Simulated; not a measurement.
Consider the ligand exchange at the Si–C bond: `BC[SiH2]CF` + HI → `FC[SiH2]I` + `BC`.

Program: an electronic-structure code. Geometries: PBE0-D4/def2-TZVP. ΔE: electronic, gas phase. CCSD(T)/CBS is the MP2 limit (def2-TZVPP, def2-QZVPP) plus CCSD(T) − MP2 in def2-TZVPP, frozen cores. This one scheme is used for every species. Functionals use def2-TZVPP. B3LYP here is the variant with VWN-RPA as its local correlation; programs differ in this. def2 core potentials past Kr. For I outer-core shells are correlated without core-valence functions, which leaves a few kJ/mol of doubt a bond. One conformer a species, not always the lowest.

```tsv
level	ΔE (kcal/mol)	difference from CCSD(T)/CBS
PBE-D4	-15.8	1.1
PBE0-D4	-16.6	0.3
B3LYP-D4	-16.3	0.6
ωB97X-V	-16.2	0.7
PBE	-16.1	0.8
r2SCAN	-16.4	0.5
HF/def2-TZVPP	-19.1	-2.2
MP2/def2-TZVPP	-16.7	0.2
SCS-MP2/def2-TZVPP	-16.4	0.5
CCSD(T)/def2-TZVPP	-14.9	2.0
HF/def2-QZVPP	-19.2	-2.3
MP2/def2-QZVPP	-17.8	-0.9
SCS-MP2/def2-QZVPP	-17.5	-0.6
HF/CBS(def2)	-19.2	-2.3
MP2/CBS(def2)	-18.7	-1.8
CCSD/CBS(def2)	-17.2	-0.3
CCSD(T)/CBS	-16.9	0
```

Largest T1 diagnostic among the species: 0.011.

From PBE to PBE0 (25 % exact exchange), in def2-TZVPP and without D4, ΔE moves by −0.8 kcal/mol. In def2-TZVPP, CCSD(T) changes the Hartree–Fock value by +4.3 kcal/mol (the triples alone add +0.4 kcal/mol) and MP2 changes it by +2.4 kcal/mol.

CCSD(T)/CBS has its own doubt, a few kJ/mol and more with outer-core shells, so smaller differences from it don't rank the levels.

Wall times of runs on species here (2 to 13 atoms): PBE-D4/def2-TZVPP single point (4 runs), 0.4 to 2.8 s each; CCSD(T)/def2-TZVPP single point (4 runs), 0.8 s to 3.5 min each. They ran on 2 to 4 threads of Arm Neoverse V1 or Arm Neoverse V2 (where recorded). Some hosts were shared, so the times are rough. The program was a development build.
